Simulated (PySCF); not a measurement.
H₇Si₃, charge +1, singlet, geometry from GFN2-xTB (a state made from the parent by changing its charge); PBE0/6-31+G*, IEF-PCM(toluene) (PySCF).

PySCF was given this input:
```python
from pyscf import gto, scf, dft, solvent

mol = gto.Mole()
mol.atom = '''
    Si    1.989652    0.486910   -0.284262
    Si    0.026378   -0.829056   -0.198338
    Si   -1.953330    0.310562    0.471202
    H     3.426378    0.234465   -0.095968
    H     2.006874    1.918073   -0.611303
    H     0.075318   -1.358542   -1.575963
    H     0.507266   -1.933027    0.656961
    H    -3.044697   -0.656169    0.461430
    H    -2.160630    1.397302   -0.484503
    H    -1.688316    0.840077    1.808915
'''
mol.basis = '6-31+g*'
mol.charge = 1
mol.spin = 0
mol.verbose = 4
mol.build()

mf = dft.RKS(mol)
mf.xc = 'pbe0'
mf = mf.PCM()
mf.with_solvent.method = 'IEF-PCM'
mf.with_solvent.eps = 2.3741
mf.with_solvent.lebedev_order = 41
mf.kernel()
```

The log (banner, timings and long lists left out):

```
PySCF version 2.14.0

[INPUT] verbose = 4
[INPUT] num. atoms = 10
[INPUT] num. electrons = 48
[INPUT] charge = 1
[INPUT] spin (= nelec alpha-beta = 2S) = 0
[INPUT] symmetry False subgroup None
[INPUT] Mole.unit = angstrom
[INPUT] Symbol           X                Y                Z      unit          X                Y                Z       unit  Magmom
[...]
nuclear repulsion = 180.347821944586
number of shells = 44
number of NR pGTOs = 193
number of NR cGTOs = 80
basis = 6-31+g*
ecp = {}

******** <class 'pyscf.solvent._attach_solvent.PCMRKS'> ********
method = PCMRKS
initial guess = minao
damping factor = 0
level_shift factor = 0
DIIS = <class 'pyscf.scf.diis.CDIIS'>
diis_start_cycle = 1
diis_space = 8
diis_damp = 0
SCF conv_tol = 1e-09
SCF conv_tol_grad = None
SCF max_cycles = 50
direct_scf = True
direct_scf_tol = 1e-13
XC library pyscf.dft.libxc version 7.1.2
    S. Lehtola, C. Steigemann, M. J. T. Oliveira, and M. A. L. Marques,  SoftwareX 7, 1–5 (2018)
XC functionals = pbe0
    C. Adamo and V. Barone,  J. Chem. Phys. 110, 6158 (1999)
    M. Ernzerhof and G. E. Scuseria,  J. Chem. Phys. 110, 5029 (1999)
radial grids:
    Treutler-Ahlrichs [JCP 102, 346 (1995); DOI:10.1063/1.469408] (M4) radial grids

becke partition: Becke, JCP 88, 2547 (1988); DOI:10.1063/1.454033
pruning grids: <function nwchem_prune>
grids dens level: 3
symmetrized grids: False
atomic radii adjust function: <function treutler_atomic_radii_adjust>
small_rho_cutoff = 0
******** <class 'pyscf.solvent.pcm.PCM'> (In testing) ********

WARN: PCM is an experimental feature. It is still in testing.
Features and APIs may be changed in the future.

lebedev_order = 41 (590 grids per sphere)
eps = 2.3741
frozen = False
Set gradient conv threshold to 3.16228e-05
Initial guess from minao.
tot grids = 126200
PCM E_diel = -0.000190178518373749
Solvent Energy = -0.000190178518373749
init E= -871.93023613852
[...]
PCM E_diel = -0.0538652426714206
Solvent Energy = -0.0538652426714206
cycle= 1 E= -871.940380095879  delta_E= -0.0101  |g|= 0.23  |ddm|= 2.55
[...]
PCM E_diel = -0.0481335136623598
Solvent Energy = -0.0481335136623598
cycle= 2 E= -871.955853094471  delta_E= -0.0155  |g|= 0.151  |ddm|= 0.751
[...]
PCM E_diel = -0.049891838821488
Solvent Energy = -0.049891838821488
cycle= 3 E= -871.966173328341  delta_E= -0.0103  |g|= 0.0153  |ddm|= 0.302
[...]
PCM E_diel = -0.0497540853274312
Solvent Energy = -0.0497540853274312
cycle= 4 E= -871.966272020753  delta_E= -9.87e-05  |g|= 0.00382  |ddm|= 0.0356
[...]
PCM E_diel = -0.0497745357642597
Solvent Energy = -0.0497745357642597
cycle= 5 E= -871.966277956162  delta_E= -5.94e-06  |g|= 0.000875  |ddm|= 0.00751
[...]
PCM E_diel = -0.0497701820569466
Solvent Energy = -0.0497701820569466
cycle= 6 E= -871.966278309088  delta_E= -3.53e-07  |g|= 0.000192  |ddm|= 0.00198
[...]
PCM E_diel = -0.0497696623598823
Solvent Energy = -0.0497696623598823
cycle= 7 E= -871.966278326819  delta_E= -1.77e-08  |g|= 3.41e-05  |ddm|= 0.000443
[...]
PCM E_diel = -0.049769734150549
Solvent Energy = -0.049769734150549
cycle= 8 E= -871.966278327454  delta_E= -6.35e-10  |g|= 9.23e-06  |ddm|= 8.27e-05
[...]
PCM E_diel = -0.049769745175656
Solvent Energy = -0.049769745175656
Extra cycle  E= -871.96627832748  delta_E= -2.61e-11  |g|= 7.17e-06  |ddm|= 3.03e-05
converged SCF energy = -871.96627832748
```
